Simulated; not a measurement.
Reaction (atomization): `F[SiH]1CC[S][Zn]1` → 2 C• + F• + 5 H• + S• + Si• + Zn (atom)

Gas-phase electronic energies from the program, PBE0-D4/def2-TZVP geometries. CCSD(T)/CBS is the MP2 limit (def2-TZVPP, def2-QZVPP) plus CCSD(T) − MP2 in def2-TZVPP, frozen cores. This one scheme is used for every species, atoms too. Functionals use def2-TZVPP. B3LYP here is the variant with VWN-RPA as its local correlation; programs differ in this. HSE06 is defined as in plane-wave codes. Open shells (•) are unrestricted, without spin–orbit coupling. Spin–orbit coupling would lower the free atoms: a little for C, F, S, Si. Scalar relativity is left out up to krypton.

| level | ΔE (kJ/mol) | difference from CCSD(T)/CBS |
| --- | --- | --- |
| LDA (SPW92) | 4420.6 | 587.3 |
| PBE-D4 | 3909.4 | 76.1 |
| revPBE-D4 | 3811.2 | -22.1 |
| BLYP-D4 | 3781.6 | -51.7 |
| B97M-V | 3842.0 | 8.7 |
| PBE0-D4 | 3851.5 | 18.2 |
| B3LYP-D4 | 3796.3 | -37.0 |
| r2SCANh-D4 | 3842.4 | 9.1 |
| r2SCAN0-D4 | 3807.4 | -25.9 |
| HSE06-D4 | 3854.0 | 20.7 |
| BHLYP-D4 | 3701.4 | -131.9 |
| CAM-B3LYP-D4 | 3821.9 | -11.4 |
| ωB97X-V | 3857.8 | 24.5 |
| ωB97M-V | 3846.0 | 12.7 |
| B2PLYP | 3763.4 | -69.9 |
| PBE-QIDH | 3831.9 | -1.4 |
| PBE | 3876.4 | 43.1 |
| BLYP | 3709.5 | -123.8 |
| r2SCAN | 3859.7 | 26.4 |
| PBE0 | 3823.4 | -9.9 |
| B3LYP | 3742.3 | -91.0 |
| r2SCANh | 3834.0 | 0.7 |
| r2SCAN0 | 3798.0 | -35.3 |
| BHLYP | 3657.1 | -176.2 |
| CAM-B3LYP | 3793.0 | -40.3 |
| LC-ωPBE | 3840.5 | 7.2 |
| HF/def2-SVP | 2770.8 | -1062.5 |
| MP2/def2-SVP | 3647.5 | -185.8 |
| CCSD/def2-SVP | 3522.9 | -310.4 |
| CCSD(T)/def2-SVP | 3568.3 | -265.0 |
| HF/def2-TZVPP | 2774.8 | -1058.5 |
| MP2/def2-TZVPP | 3810.4 | -22.9 |
| SCS-MP2/def2-TZVPP | 3760.8 | -72.5 |
| CCSD/def2-TZVPP | 3649.3 | -184.0 |
| HF/def2-QZVPP | 2784.7 | -1048.6 |
| MP2/def2-QZVPP | 3880.5 | 47.2 |
| SCS-MP2/def2-QZVPP | 3837.3 | 4.0 |
| HF/CBS(def2) | 2786.2 | -1047.1 |
| MP2/CBS(def2) | 3926.6 | 93.3 |
| CCSD/CBS(def2) | 3765.5 | -67.8 |
| CCSD(T)/CBS | 3833.3 | 0 |

Largest T1 diagnostic among the species: 0.017.

From r2SCAN to r2SCAN0 (25 % exact exchange), in def2-TZVPP and without D4, ΔE moves by −61.7 kJ/mol: exact exchange takes away binding that semilocal exchange gives to molecules. At CCSD(T), def2-SVP lies −265.0 kJ/mol from the extrapolated value and def2-TZVPP −116.1 kJ/mol: correlation converges slowly with the basis, and small sets miss more of it in the bonded molecule than in its fragments. Leaving LDA and LC-ωPBE aside and taking each functional with its dispersion term where it has one, the values spread over 208.0 kJ/mol, from BHLYP-D4 to PBE-D4. LDA lies +544.2 kJ/mol from PBE without D4, its usual overbinding.

For atomizations the MP2-based limit and the directly extrapolated one differ by several kJ/mol either way, and by 10 to 25 for some Ge, Se and Sn compounds, so smaller differences from it don't rank the levels.

Wall-clock times of runs on species here (11 atoms): revPBE-D4/def2-TZVPP single point, 6 s; B97M-V/def2-TZVPP single point, 8.5 s; PBE0-D4/def2-TZVPP single point, 11 s; r2SCAN0-D4/def2-TZVPP single point, 11 s; wB97X-V/def2-TZVPP single point, 15 s; PBE0-D4/def2-TZVP vibrational analysis, 4.1 min. They ran on one NVIDIA H100 GPU, with 2 threads of AMD EPYC 7R13. The hosts and some GPUs were shared, and the program was a development build.
